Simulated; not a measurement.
Md100+, 1 electrons, occupied as 1s1 (the NIST ground configuration).

All-electron calculation, scalar-relativistic Kohn-Sham, PBE, spin-unpolarised, spherical densities, point nucleus; without spin polarisation the odd electron is poorly described. Program: a radial shooting solver on a logarithmic mesh with Libxc functionals.

Energy parts (hartree):
part                       energy
total                  -6080.7895
kinetic                 8997.5627
electron-nucleus      -15084.5895
Hartree                   41.5581
exchange-correlation     -35.3208

Orbitals (lengths in bohr, moments of r in powers of bohr):
| orbital | occ. | eigenvalue (hartree) | <r^4> |
|---|---|---|---|
| 1s | 1 | -6048.165 | 1.110e-07 |
| 2s | 0 | -1569.137 | 0.00001229 |
| 2p | 0 | -1360.752 | 0.00001153 |

The highest occupied level is 1s at -164579 eV. For comparison, the ionisation energy in NIST's Atomic Spectra Database is 164764 eV (theoretical). In exact Kohn-Sham theory the highest level is minus the ionisation energy, but local and semilocal functionals leave it too shallow, through self-interaction and a potential that decays too fast; potentials with the right tail come closer. The density falls to 0.001 e/bohr^3 at r = 0.09 bohr.

Beside tabulated values, note that scalar-relativistic runs lack spin-orbit coupling.

The run behind this took 0.03 s (wall time) on one thread (processor not recorded).
